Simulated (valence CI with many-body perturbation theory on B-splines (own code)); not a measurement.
The numbers below are computed, except where a source is named.
# Hs LXXVI: magnetic and hyperfine properties of the levels

Level of theory: relativistic CI+MBPT: five valence electrons over a frozen Dirac-Fock core [Ar] 3d10, radial functions for each j: 11 s, 11 p, 10 d, 8 f, 5 g, 2 h, with the one-electron correlation potential Σ1, the two-electron term Σ2, the three-electron term Σ3, Breit, model QED; selected CI, second order for the rest, scaled by the run's own slope (own B-spline code, finite nucleus).

No measured spectrum was set against this ion. As an estimate, large intervals hold to a few tenths of a per cent, small ones and those within an open d or f shell to about a per cent. Among the levels kept, up to 2200 cm⁻¹ of a level comes from second order outside the variational space, and about a tenth of that is noise between levels of different J, which matters for small intervals.

A/g_I is the dipole constant over the nuclear g factor μ/I (μ in nuclear magnetons, uniformly magnetised nucleus), B/Q the quadrupole constant per barn. Both hold the static response of the core; the bare values leave it out. Large factors of s and p1/2 electrons are usually good to 5 to 10 %; those of open d and f shells near neutrality can be off by tens of per cent, and small factors of p3/2, d and f electrons come from cancelling terms and can be off by a factor of two or in sign, in half-filled shells by more. B is blank for J = 1/2, where it vanishes, and for nearly pure S terms. Energies count from the lowest level.

Levels are named by their leading jj configuration (3d3/2^4 stands for four electrons in 3d with j = 3/2), which in mixed levels can hold well under half, so a name can repeat and another be missing. Letters in brackets count levels of one name in rising energy.

| Level | E (eV) | g | A/g_I (MHz) | A/g_I bare | B/Q (MHz/b) | B/Q bare |
| --- | --- | --- | --- | --- | --- | --- |
| (4s^2 4p1/2^2 4p3/2) J=3/2 | 0.0 | 1.327 | 257000 | 247000 | 596000 | 582000 |
| (4s^2 4p1/2^2 4d3/2) J=3/2 | 282.6 | 0.782 | 138000 | 139000 | 114000 | 113000 |
| (4s^2 4p1/2^2 4d5/2) J=5/2 | 437.9 | 1.190 | 49700 | 50400 | 89200 | 87300 |
| (4s^2 4p1/2^2 4f5/2) J=5/2 | 739.3 | 0.860 | 90500 | 92300 | 10900 | 7810 |
| (4s^2 4p1/2 4p3/2^2) J=3/2 | 754.1 | 1.455 | -999000 | -981000 | 22600 | 22200 |
| (4s^2 4p1/2 4p3/2^2) J=5/2 | 763.7 | 1.170 | 1450000 | 1420000 | 6290 | 6080 |
| (4s^2 4p1/2 4p3/2^2) J=1/2 | 774.5 | 0.646 | 6550000 | 6400000 |  |  |
| (4s^2 4p1/2^2 4f7/2) J=7/2 | 789.9 | 1.132 | 15700 | 17400 | 9910 | 4060 |
| (4s 4p1/2^2 4p3/2^2) J=5/2 | 955.5 | 1.455 | 3320000 | 3240000 | 64500 | 63100 |
| (4s 4p1/2^2 4p3/2^2) J=1/2 | 981.6 | 2.003 | 1.53e+07 | 1.49e+07 |  |  |
| (4s 4p1/2^2 4p3/2^2) J=3/2 | 983.2 | 1.177 | -2660000 | -2600000 | -41900 | -41100 |
| (4s^2 4p1/2 4p3/2 4d3/2) J=5/2 [a] | 1034.3 | 0.958 | 1140000 | 1110000 | -51400 | -49600 |
| (4s^2 4p1/2 4p3/2 4d3/2) J=3/2 [a] | 1036.1 | 0.886 | 1090000 | 1060000 | -353000 | -345000 |
| (4s^2 4p1/2 4p3/2 4d3/2) J=1/2 [a] | 1036.2 | 0.191 | 2830000 | 2770000 |  |  |
| (4s^2 4p1/2 4p3/2 4d3/2) J=7/2 | 1043.6 | 1.006 | 1100000 | 1080000 | 697000 | 683000 |
| (4s^2 4p1/2 4p3/2 4d3/2) J=5/2 [b] | 1069.3 | 1.136 | -334000 | -327000 | 643000 | 629000 |
| (4s^2 4p1/2 4p3/2 4d3/2) J=3/2 [b] | 1073.7 | 1.183 | -48300 | -49100 | 49500 | 47800 |
| (4s^2 4p1/2 4p3/2 4d3/2) J=1/2 [b] | 1074.8 | 1.669 | 2350000 | 2290000 |  |  |
| (4s^2 4p1/2 4p3/2 4d5/2) J=7/2 [a] | 1176.1 | 1.303 | -585000 | -572000 | 645000 | 631000 |
| (4s^2 4p1/2 4p3/2 4d5/2) J=9/2 | 1186.0 | 1.175 | 841000 | 821000 | 679000 | 664000 |
| (4s^2 4p1/2 4p3/2 4d5/2) J=3/2 [a] | 1188.5 | 1.318 | -1210000 | -1180000 | -241000 | -236000 |
| (4s^2 4p1/2 4p3/2 4d5/2) J=5/2 [a] | 1191.8 | 1.101 | 1280000 | 1250000 | -433000 | -423000 |
| (4s^2 4p1/2 4p3/2 4d5/2) J=5/2 [b] | 1206.7 | 1.295 | -679000 | -663000 | -18300 | -17700 |
| (4s^2 4p1/2 4p3/2 4d5/2) J=7/2 [b] | 1210.1 | 1.134 | 1030000 | 1000000 | -57800 | -56300 |
| (4s^2 4p1/2 4p3/2 4d5/2) J=3/2 [b] | 1214.5 | 0.936 | 2090000 | 2040000 | 59700 | 58400 |
| (4s^2 4p1/2 4p3/2 4d5/2) J=1/2 | 1216.4 | 1.217 | -2170000 | -2120000 |  |  |
| (4s 4p1/2^2 4p3/2 4d3/2) J=5/2 [a] | 1234.8 | 1.235 | 2520000 | 2460000 | 204000 | 200000 |
| (4s 4p1/2^2 4p3/2 4d3/2) J=3/2 [a] | 1235.6 | 1.237 | 1150000 | 1120000 | 12200 | 11200 |
| (4s 4p1/2^2 4p3/2 4d3/2) J=1/2 [a] | 1236.4 | 2.269 | 8170000 | 7960000 |  |  |
| (4s 4p1/2^2 4p3/2 4d3/2) J=7/2 | 1244.3 | 1.210 | 2420000 | 2360000 | 689000 | 675000 |
| (4s 4p1/2^2 4p3/2 4d3/2) J=3/2 [b] | 1259.9 | 1.005 | 1300000 | 1270000 | -317000 | -310000 |
| (4s 4p1/2^2 4p3/2 4d3/2) J=5/2 [b] | 1267.2 | 0.924 | -1180000 | -1150000 | 404000 | 397000 |
| (4s 4p1/2^2 4p3/2 4d3/2) J=1/2 [b] | 1268.7 | 0.540 | 2630000 | 2580000 |  |  |
| (4s^2 4p1/2 4d3/2^2) J=5/2 | 1323.7 | 0.758 | 1350000 | 1320000 | 35000 | 34200 |
| (4s^2 4p1/2 4d3/2^2) J=1/2 | 1355.7 | 0.641 | 6520000 | 6370000 |  |  |
| (4s^2 4p1/2 4d3/2^2) J=3/2 | 1363.3 | 0.805 | -1150000 | -1120000 | -15100 | -14800 |
| (4s 4p1/2^2 4p3/2 4d5/2) J=9/2 | 1374.0 | 1.327 | 1860000 | 1820000 | 681000 | 666000 |
| (4s 4p1/2^2 4p3/2 4d5/2) J=5/2 [a] | 1390.7 | 1.360 | 3000000 | 2930000 | -346000 | -338000 |
| (4s 4p1/2^2 4p3/2 4d5/2) J=7/2 [a] | 1398.5 | 1.256 | 838000 | 817000 | 369000 | 361000 |
| (4s 4p1/2^2 4p3/2 4d5/2) J=3/2 [a] | 1401.3 | 1.110 | -1940000 | -1890000 | -340000 | -332000 |

Cost: the calculation behind this took 9.1 min on one thread of Arm Neoverse N1. The host was shared with other jobs, which can slow a run.
